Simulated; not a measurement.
Born–Oppenheimer molecular dynamics of CH4FNSSi (9 atoms, charge 0, multiplicity 1). It starts at the highest image of a converged band. Of that band: The profile has 2 maxima (images 4, 7) with wells between them (image 6): this band takes more than one step, which may be the mechanism or a detour left from its start path. A vibrational analysis at the climbing image gives one clearly imaginary mode, 1375i cm⁻¹: a first-order saddle point.

Computed with RKS PBE-D4/def2-SVP.

```yaml
ensemble: NVE (velocity Verlet)
time_step: 0.5 fs
steps_asked: 200
starting_velocities_drawn_for: 300 K
seed: 6415
```

Frames 1 fs apart, positions in Å, forces in eV/Å.

Velocities at 50.0 fs (Å/ps):

```
F 2.62 1.76 -2.40
C 0.13 2.03 7.28
N 1.80 4.63 -4.29
Si -3.84 0.80 -1.55
S 1.32 -4.78 1.64
H 43.11 17.22 -6.69
H 3.15 37.05 39.04
H -53.53 -3.21 -16.06
H -3.63 -42.95 -7.27
```

```xyz
9
Properties=species:S:1:pos:R:3:forces:R:3 time_fs=50.0 energy_less_start_eV=-0.413 T=756
F 0.300 2.020 0.563 0.31 0.35 -0.10
C 0.295 1.025 -0.375 -2.30 0.04 -1.08
N 0.913 -0.148 0.097 2.33 -0.11 1.50
Si -1.097 -1.582 0.103 0.11 0.50 -0.21
S -1.552 0.557 -0.843 1.48 -0.67 1.07
H 0.772 1.335 -1.340 -0.16 0.27 0.39
H 0.543 -0.375 1.079 0.64 0.58 -0.68
H 1.991 0.114 0.176 -2.20 -1.31 0.00
H -0.728 -1.398 1.726 -0.20 0.36 -0.90
9
Properties=species:S:1:pos:R:3:forces:R:3 time_fs=51.0 energy_less_start_eV=-0.462 T=807
F 0.303 2.022 0.560 0.26 0.43 0.12
C 0.294 1.027 -0.369 -1.94 0.38 -2.15
N 0.916 -0.144 0.094 0.29 -0.68 2.38
Si -1.101 -1.582 0.102 0.16 0.40 -0.29
S -1.551 0.553 -0.841 1.53 -0.54 1.06
H 0.814 1.353 -1.344 -0.67 -0.01 1.00
H 0.549 -0.335 1.114 0.81 0.48 -1.46
H 1.929 0.105 0.161 -0.25 -0.93 0.12
H -0.732 -1.440 1.714 -0.18 0.47 -0.78
9
Properties=species:S:1:pos:R:3:forces:R:3 time_fs=52.0 energy_less_start_eV=-0.345 T=679
F 0.305 2.024 0.558 0.20 0.50 0.32
C 0.292 1.029 -0.364 -1.65 0.59 -2.81
N 0.918 -0.140 0.092 -2.91 -1.37 2.79
Si -1.105 -1.581 0.100 0.19 0.28 -0.43
S -1.549 0.547 -0.839 1.55 -0.39 1.05
H 0.849 1.371 -1.338 -1.02 -0.21 1.27
H 0.563 -0.291 1.135 0.83 0.28 -1.81
H 1.865 0.087 0.146 2.95 -0.23 0.24
H -0.739 -1.476 1.695 -0.15 0.56 -0.62
9
Properties=species:S:1:pos:R:3:forces:R:3 time_fs=53.0 energy_less_start_eV=-0.192 T=518
F 0.308 2.026 0.556 0.13 0.57 0.50
C 0.288 1.032 -0.361 -1.39 0.67 -3.09
N 0.919 -0.137 0.091 -5.50 -1.82 2.85
Si -1.109 -1.579 0.098 0.20 0.14 -0.62
S -1.546 0.542 -0.837 1.56 -0.24 1.02
H 0.875 1.387 -1.321 -1.22 -0.32 1.22
H 0.585 -0.244 1.139 0.73 0.04 -1.73
H 1.829 0.067 0.133 5.60 0.34 0.23
H -0.746 -1.507 1.671 -0.12 0.63 -0.40
9
Properties=species:S:1:pos:R:3:forces:R:3 time_fs=54.0 energy_less_start_eV=-0.332 T=667
F 0.311 2.029 0.554 0.06 0.62 0.67
C 0.283 1.036 -0.360 -1.18 0.64 -3.02
N 0.916 -0.135 0.093 -4.42 -1.47 2.57
Si -1.112 -1.578 0.096 0.20 -0.01 -0.87
S -1.543 0.537 -0.834 1.55 -0.10 0.99
H 0.889 1.401 -1.292 -1.25 -0.34 0.89
H 0.614 -0.196 1.127 0.50 -0.19 -1.13
H 1.845 0.050 0.123 4.62 0.14 0.03
H -0.755 -1.533 1.642 -0.07 0.70 -0.12
9
Properties=species:S:1:pos:R:3:forces:R:3 time_fs=55.0 energy_less_start_eV=-0.559 T=912
F 0.314 2.032 0.552 -0.03 0.66 0.82
C 0.278 1.040 -0.363 -1.08 0.50 -2.61
N 0.910 -0.134 0.097 -0.87 -0.84 1.67
Si -1.116 -1.577 0.094 0.20 -0.13 -1.16
S -1.540 0.532 -0.831 1.50 0.04 0.94
H 0.891 1.410 -1.255 -1.08 -0.24 0.27
H 0.648 -0.151 1.104 0.15 -0.36 0.03
H 1.903 0.034 0.112 1.22 -0.38 -0.16
H -0.765 -1.551 1.612 -0.02 0.74 0.20
9
Properties=species:S:1:pos:R:3:forces:R:3 time_fs=56.0 energy_less_start_eV=-0.532 T=885
F 0.317 2.035 0.551 -0.12 0.68 0.92
C 0.271 1.044 -0.367 -1.15 0.21 -1.84
N 0.903 -0.134 0.101 1.96 -0.54 0.27
Si -1.119 -1.576 0.091 0.22 -0.22 -1.44
S -1.536 0.527 -0.827 1.45 0.16 0.88
H 0.884 1.418 -1.215 -0.70 -0.02 -0.59
H 0.683 -0.109 1.082 -0.19 -0.41 1.50
H 1.973 0.014 0.101 -1.51 -0.63 -0.22
H -0.775 -1.563 1.585 0.05 0.77 0.53
9
Properties=species:S:1:pos:R:3:forces:R:3 time_fs=57.0 energy_less_start_eV=-0.349 T=688
F 0.320 2.038 0.550 -0.20 0.67 0.98
C 0.264 1.048 -0.372 -1.37 -0.21 -0.84
N 0.898 -0.134 0.106 3.28 -0.55 -0.77
Si -1.123 -1.575 0.088 0.25 -0.28 -1.67
S -1.532 0.521 -0.824 1.37 0.27 0.81
H 0.869 1.426 -1.181 -0.16 0.28 -1.55
H 0.716 -0.070 1.074 -0.34 -0.36 2.43
H 2.030 -0.011 0.087 -2.92 -0.60 -0.21
H -0.784 -1.567 1.562 0.10 0.78 0.82
9
Properties=species:S:1:pos:R:3:forces:R:3 time_fs=58.0 energy_less_start_eV=-0.255 T=586
F 0.323 2.042 0.550 -0.28 0.62 0.97
C 0.255 1.052 -0.379 -1.50 -0.59 0.04
N 0.895 -0.134 0.111 3.50 -0.59 -0.60
Si -1.126 -1.574 0.084 0.31 -0.31 -1.76
S -1.527 0.516 -0.820 1.26 0.38 0.72
H 0.853 1.436 -1.161 0.29 0.50 -2.24
H 0.746 -0.035 1.088 -0.26 -0.33 2.07
H 2.059 -0.043 0.071 -3.44 -0.45 -0.19
H -0.792 -1.563 1.547 0.11 0.77 1.00
9
Properties=species:S:1:pos:R:3:forces:R:3 time_fs=59.0 energy_less_start_eV=-0.343 T=681
F 0.326 2.047 0.550 -0.34 0.54 0.88
C 0.245 1.056 -0.385 -1.24 -0.73 0.41
N 0.894 -0.135 0.115 3.12 -0.49 0.51
Si -1.129 -1.573 0.080 0.41 -0.32 -1.67
S -1.522 0.511 -0.816 1.13 0.47 0.64
H 0.840 1.451 -1.163 0.35 0.47 -2.29
H 0.774 -0.004 1.121 -0.11 -0.42 0.71
H 2.056 -0.078 0.053 -3.41 -0.26 -0.20
H -0.800 -1.553 1.542 0.09 0.74 1.01
9
Properties=species:S:1:pos:R:3:forces:R:3 time_fs=60.0 energy_less_start_eV=-0.543 T=900
F 0.329 2.051 0.551 -0.38 0.42 0.72
C 0.234 1.060 -0.391 -0.57 -0.59 0.22
N 0.896 -0.136 0.119 2.25 -0.28 1.67
Si -1.133 -1.573 0.075 0.55 -0.30 -1.41
S -1.517 0.506 -0.812 0.96 0.55 0.54
H 0.829 1.470 -1.187 -0.01 0.14 -1.68
H 0.801 0.024 1.162 -0.04 -0.57 -0.69
H 2.020 -0.116 0.034 -2.78 -0.07 -0.24
H -0.806 -1.535 1.546 0.02 0.69 0.86
9
Properties=species:S:1:pos:R:3:forces:R:3 time_fs=61.0 energy_less_start_eV=-0.721 T=1094
F 0.331 2.056 0.552 -0.42 0.27 0.50
C 0.223 1.062 -0.397 0.25 -0.32 -0.22
N 0.899 -0.138 0.124 0.55 0.00 2.46
Si -1.135 -1.572 0.069 0.70 -0.26 -1.01
S -1.511 0.502 -0.807 0.76 0.62 0.44
H 0.819 1.490 -1.226 -0.51 -0.30 -0.74
H 0.827 0.046 1.196 -0.04 -0.69 -1.63
H 1.959 -0.154 0.012 -1.22 0.06 -0.39
H -0.813 -1.510 1.558 -0.08 0.62 0.58
```

Of the whole run (100 fs, mean temperature of the second half 876 K): The conserved energy stayed within 0.6 meV per atom of its start (net change -0.021 meV per atom), so the integration is sound. The system heated up, since it started high on the potential surface and ran downhill. A run of 0.1 ps of so small a system gives no equilibrium averages. The orbitals stay closed-shell, which can raise the energy where a bond breaks towards radicals; this wasn't checked here.

Run time: 120 s on 2 threads of AMD EPYC 9R45 96-Core Processor (Zen 5) (shared host), peak memory 0.16 GiB.
